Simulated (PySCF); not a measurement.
B3LYP has the VWN-RPA correlation part, as in Gaussian. Excitations are Tamm–Dancoff values on a coarser integration grid. The basis has no diffuse functions, so Rydberg states are missing or too high.

Z-matrix (Å, degrees):
```
C
H 1 1.1047
H 1 1.1047 2 104.72
N 1 1.4472 2 108.27 3 121.13
C 4 1.2595 1 118.59 2 -126.36
H 5 1.0878 4 119.51 1 -178.71
H 5 1.0988 6 117.15 4 179.99
B 1 1.5561 2 102.82 3 -115.82
H 8 1.1894 1 122.00 2 -111.03
H 8 1.1927 9 120.00 1 -178.23
```
Charge 0, multiplicity 1.

**Question.** Give the T1 excitation (TDA), LUMO and HOMO–LUMO gap at the level B3LYP-D3(BJ)/def2-TZVP run with PySCF 2.14.0.

**Answer.** 
```yaml
T1 excitation (TDA): 4.06 eV
LUMO: -1.69 eV
HOMO–LUMO gap: 5.45 eV
```
